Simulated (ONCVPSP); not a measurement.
Reading a pseudo-wave (lawrencium)

Columns: radius, all-electron u(r) and pseudo u(r) of the 6d shell (level -1.26 eV) of lawrencium in the configuration [Xe] 4f14 5d10 5f14 6s2 6p6 6d2 7s1; PBE, scalar-relativistic, ONCV scheme, ONCVPSP 4.0.1.

```json
{"r (bohr)": "0.125", "all-electron": "-0.0203", "pseudo": "0.0008"}
{"r (bohr)": "0.250", "all-electron": "0.1362", "pseudo": "0.0057"}
{"r (bohr)": "0.375", "all-electron": "-0.0520", "pseudo": "0.0177"}
{"r (bohr)": "0.500", "all-electron": "-0.2021", "pseudo": "0.0385"}
{"r (bohr)": "0.625", "all-electron": "-0.2043", "pseudo": "0.0699"}
{"r (bohr)": "0.750", "all-electron": "-0.1102", "pseudo": "0.1131"}
{"r (bohr)": "0.875", "all-electron": "0.0182", "pseudo": "0.1667"}
{"r (bohr)": "1.000", "all-electron": "0.1450", "pseudo": "0.2268"}
{"r (bohr)": "1.125", "all-electron": "0.2548", "pseudo": "0.2889"}
{"r (bohr)": "1.250", "all-electron": "0.3435", "pseudo": "0.3504"}
{"r (bohr)": "1.375", "all-electron": "0.4119", "pseudo": "0.4092"}
{"r (bohr)": "1.500", "all-electron": "0.4626", "pseudo": "0.4619"}
{"r (bohr)": "1.625", "all-electron": "0.4988", "pseudo": "0.5034"}
{"r (bohr)": "1.750", "all-electron": "0.5234", "pseudo": "0.5308"}
{"r (bohr)": "1.875", "all-electron": "0.5389", "pseudo": "0.5449"}
{"r (bohr)": "2.000", "all-electron": "0.5473", "pseudo": "0.5504"}
{"r (bohr)": "2.125", "all-electron": "0.5503", "pseudo": "0.5512"}
{"r (bohr)": "2.250", "all-electron": "0.5492", "pseudo": "0.5493"}
{"r (bohr)": "2.375", "all-electron": "0.5450", "pseudo": "0.5450"}
{"r (bohr)": "2.500", "all-electron": "0.5386", "pseudo": "0.5386"}
{"r (bohr)": "2.625", "all-electron": "0.5304", "pseudo": "0.5304"}
{"r (bohr)": "2.750", "all-electron": "0.5210", "pseudo": "0.5210"}
{"r (bohr)": "2.875", "all-electron": "0.5106", "pseudo": "0.5106"}
{"r (bohr)": "3.000", "all-electron": "0.4997", "pseudo": "0.4997"}
{"r (bohr)": "3.125", "all-electron": "0.4883", "pseudo": "0.4883"}
{"r (bohr)": "3.250", "all-electron": "0.4766", "pseudo": "0.4766"}
```

Task: How many radial nodes do the two functions have?

Result: The all-electron 6d function has n − l − 1 = 3; the pseudo-wave has 0, since the states of the same l below it are removed with the core.

Task: At about which radius was the pseudo-wave matched?

Result: 2.50 bohr. The columns agree to 0.0005 from 2.25 bohr on; several derivatives are matched, so the curves merge somewhat inside the radius.

Task: Is the pseudo-wave norm-conserving?

Result: Yes: the ONCV scheme keeps the norm inside the radius equal to the all-electron one, which fixes the energy derivative of the logarithmic derivative at the level.

Time and hardware: the ONCVPSP run behind this took 8.2 s of wall time on one thread (processor not recorded).
